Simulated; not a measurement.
A set of 12 reactions (redistribution), with CCSD(T)/CBS values in kJ/mol:

```json
{"reaction": "`N[SiH](O)S[SiH3]` + `O[Si](F)(F)[SiH3]` → `O[SiH](O)S[SiH3]` + `N[Si](F)(F)[SiH3]`", "ΔE": "3.9"}
{"reaction": "`[GeH3][CH2][TeH]` + `CCBCC` → `CC[BH][GeH3]` + `CCC[TeH]`", "ΔE": "31.8"}
{"reaction": "`PP` + `C[SiH2][GeH2][SH]` → `C[SiH2][GeH2][PH2]` + `PS`", "ΔE": "16.9"}
{"reaction": "`[CH3][Mo](=[NH])(=[NH])[OH]` + `[OH][Zr]([OH])([F])[I]` → `[CH3][Mo](=[NH])(=[NH])[F]` + `[OH][Zr]([OH])([OH])[I]`", "ΔE": "14.7"}
{"reaction": "`O[SiH2][AsH2]` + `BN[SiH2]Cl` → `O[SiH2]N[SiH2]Cl` + `B[AsH2]`", "ΔE": "59.2"}
{"reaction": "`[OH][In]([OH])[Br]` + `C[Si](N)(S)Cl` → `[OH][In]([SH])[Br]` + `C[Si](N)(O)Cl`", "ΔE": "-112.8"}
{"reaction": "`C[CH2][Sn][F]` + `[F][Mg][Br]` → `[F][Sn][F]` + `C[CH2][Mg][Br]`", "ΔE": "50.1"}
{"reaction": "`[AlH2][SiH2][SiH2][GaH2]` + `C[CH2][SnH3]` → `[AlH2][SiH2][CH2][SnH3]` + `C[SiH2][GaH2]`", "ΔE": "-44.3"}
{"reaction": "`O[SiH2]S[SiH3]` + `BCBS` → `BC[SiH2]S[SiH3]` + `OBS`", "ΔE": "-18.3"}
{"reaction": "`CS[SiH]` + `[AlH2][Br]` → `[SiH]Br` + `C[S][AlH2]`", "ΔE": "54.4"}
{"reaction": "`C[Si](C)(C)O` + `O[SiH2][SiH2]F` → `C[Si](C)(O)O` + `C[SiH2][SiH2]F`", "ΔE": "-30.2"}
{"reaction": "`CS[SiH](O)F` + `O[SiH2][GeH2][OH]` → `[OH][GeH2][SiH](O)F` + `CS[SiH2]O`", "ΔE": "1.8"}
```

Isolated molecules relaxed with PBE0-D4/def2-TZVP; ΔE leaves out vibrations. CBS: MP2 limit from def2 TZ/QZ plus the TZ coupled-cluster correction, frozen cores. This one scheme is used for every species. DFT in def2-TZVPP. B3LYP here is the variant with VWN-RPA as its local correlation; programs differ in this. Elements past krypton have def2 core potentials. For As, Br, Ga, Ge, I, In, Mg, Mo, Sn, Te, Zr outer-core shells are correlated without core-valence functions, which leaves a few kJ/mol of doubt a bond. Scalar relativity is left out up to krypton. One conformer a species, not always the lowest. Close contacts that the SMILES don't draw, and that count in the energies: H···Al 1.96 Å in `[AlH2][SiH2][CH2][SnH3]`.

Task: Give the mean, mean absolute and largest difference (level minus CCSD(T)/CBS, kJ/mol) for: PBE-D4, B3LYP-D4, ωB97X-V, B2PLYP, r2SCAN, HF/def2-TZVPP, MP2/def2-TZVPP, SCS-MP2/def2-TZVPP, CCSD/def2-TZVPP, CCSD(T)/def2-TZVPP, HF/def2-QZVPP, HF/CBS(def2), MP2/CBS(def2), CCSD/CBS(def2). (Best estimate.)

Result: Computed: 
```csv
level,mean,mean absolute,largest
PBE-D4,0.2,5.5,11.8
B3LYP-D4,0.5,2.6,9.4
ωB97X-V,0.1,1.3,3.7
B2PLYP,1.1,2.7,8.4
r2SCAN,0.2,2.7,5.0
HF/def2-TZVPP,1.5,7.4,-23.9
MP2/def2-TZVPP,1.0,2.0,6.7
SCS-MP2/def2-TZVPP,1.1,1.7,4.4
CCSD/def2-TZVPP,0.5,2.3,-7.1
CCSD(T)/def2-TZVPP,0.4,1.4,4.7
HF/def2-QZVPP,1.7,7.6,-23.6
HF/CBS(def2),1.8,7.7,-23.5
MP2/CBS(def2),0.6,1.9,-6.3
CCSD/CBS(def2),0.1,1.4,-3.9
```

The largest T1 diagnostic in the set is 0.022, for `[CH3][Mo](=[NH])(=[NH])[OH]` (customary mark 0.02).

CCSD(T)/CBS is a level of theory with its own doubt, and the functionals carry their triple-zeta basis error, so these figures describe this set and don't rank the functionals.

Wall times of runs on species here (3 to 16 atoms): PBE-D4/def2-TZVPP single point (48 runs), 0.65 to 16 s each on 2 to 4 threads; B3LYP-D4/def2-TZVPP single point (48 runs), 0.9 to 25 s each on 2 to 4 threads; wB97X-V/def2-TZVPP single point (48 runs), 1.6 to 39 s each on 2 to 4 threads; MP2/def2-QZVPP single point (38 runs), 4.2 s to 2 min each on 2 to 4 threads, plus one NVIDIA H100 GPU for one of the runs; PBE0-D4/def2-TZVP relaxation (48 runs), 3.4 s to 7 min each on 2 to 4 threads, plus one NVIDIA H100 GPU for 4 of the runs; CCSD(T)/def2-TZVPP single point (48 runs), 2.8 s to 20 min each on 2 to 4 threads, plus one NVIDIA H100 GPU for 6 of the runs. They ran on various AMD EPYC, Arm Neoverse and Intel Xeon processors (where recorded). Some hosts and some GPUs were shared, so the times are rough. The program was a development build.
